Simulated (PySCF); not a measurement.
**NMR parameters of SiBr2Cl2**

SiBr2Cl2, Br2Cl2Si, point group C2v.

Geometry:
| atom | x (Å) | y (Å) | z (Å) |
| --- | --- | --- | --- |
| Si1 | -0.010 | -0.021 | -0.028 |
| Br2 | -0.034 | -0.056 | 2.168 |
| Br3 | 2.061 | -0.037 | -0.755 |
| Cl4 | -0.950 | 1.662 | -0.698 |
| Cl5 | -0.992 | -1.659 | -0.750 |

GIAO calculations in PySCF 2.14.0 with density-fitted response routines on the PBE0-D3(BJ)/def2-SVP structure: isolated species, non-relativistic, equivalent atoms averaged; basis pcSseg-1.

Problem. Give the isotropic shieldings (ppm) with B3LYP, PBE0.

Solution. 
| atoms | environment | B3LYP | PBE0 |
| --- | --- | --- | --- |
| Br2/Br3 | bromine bonded to Si | 2116 | 2160 |
| Cl4/Cl5 | chlorine bonded to Si | 693 | 709 |
| Si1 | silicon bonded to 2 Br, 2 Cl | 293.3 | 310.6 |
| HOMO–LUMO gap (eV) | – | 7.04 | 7.59 |

Problem. And the chemical shifts, against references computed in the same way?

Solution. 
```
  atoms  nucleus, reference  B3LYP  PBE0
Br2/Br3           79Br, HBr    429   424
Cl4/Cl5           35Cl, HCl    238   234
    Si1           29Si, TMS   44.6  41.4
```

Problem. Which part of the shielding of Br2/Br3 depends on the functional?

Solution. Diamagnetic: B3LYP 3124, PBE0 3124 ppm; paramagnetic: B3LYP -1009, PBE0 -964 ppm. The diamagnetic part, set mainly by inner electrons, hardly moves; the paramagnetic part goes with low-lying magnetically allowed excitations and carries the spread.

Relativistic effects, spin–orbit coupling among them, are left out; they matter for Br and for the light atoms bonded to it.

Wall times with 5 atoms in the input: B3LYP/pcSseg-1 NMR shielding, 11 s; PBE0/pcSseg-1 NMR shielding, 17 s. They ran on one thread of Arm Neoverse V2. Each time covers all that its run computed. The hosts were shared with other jobs, which can slow a run.
